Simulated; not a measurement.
Values are calculated unless marked as measured or tabulated.
Th II, 89 electrons, occupied as [Rn] 6d1 7s2.

Code: a radial shooting solver on a logarithmic mesh with Libxc functionals. Model: scalar-relativistic Kohn-Sham, PBE, spin-unpolarised, spherical densities, point nucleus.

Energy parts (eV):
| part | energy |
|---|---|
| total | -719670.02 |
| kinetic | 839907.00 |
| electron-nucleus | -1815261.20 |
| Hartree | 268016.41 |
| exchange-correlation | -12332.24 |

Orbitals (lengths in bohr, moments of r in powers of bohr; <r^-3> diverges for s and p1/2; r(90%) holds 90 % of the orbital's charge):
orbital  occ.  eigenvalue (eV)  <r^-3>  r(90%)       <r^4>   <1/r>
1s          2        -110071.4       -  0.0260   2.192e-07   118.3
2s          2        -20416.88       -  0.0924  0.00003037   27.85
2p          6        -17077.61   43320  0.0897  0.00002715   23.48
3s          2        -5122.800       -   0.224    0.001074   10.28
3p          6        -4190.957   10420   0.234    0.001264   9.044
3d         10        -3357.660    1179   0.220   0.0009743   8.413
4s          2        -1293.717       -   0.474     0.02202   4.474
4p          6        -989.2080    2704   0.515     0.03038   3.953
4d         10        -674.2081   277.5   0.549     0.03861   3.570
4f         14        -336.9673   61.15   0.576     0.04684   3.221
5s          2        -290.8067       -   0.984      0.4138   1.996
5p          6        -198.0997   618.6    1.12      0.6829   1.724
5d         10         -98.4256   50.96    1.35       1.453   1.420
6s          2         -53.3346       -    2.17       9.718  0.8589
6p          6         -30.6044   104.7    2.67       22.28  0.6932
7s          2         -10.0920       -    5.30       342.2  0.3388
6d          1          -9.5219   4.744    4.28       143.7  0.4473

The highest occupied level is 6d at -9.522 eV. The density falls to 0.001 e/bohr^3 at r = 5.09 bohr. For comparison, the ionisation energy in NIST's Atomic Spectra Database is 12.1 eV (measured). In exact Kohn-Sham theory the highest level is minus the ionisation energy, but local and semilocal functionals leave it too shallow, through self-interaction and a potential that decays too fast; potentials with the right tail come closer.

Beside tabulated values, note that spin-unpolarised runs miss the spin-polarisation part of the exchange energy of open shells, and scalar-relativistic runs lack spin-orbit coupling.

The calculation behind this took 0.14 s of wall time on one thread (processor not recorded).
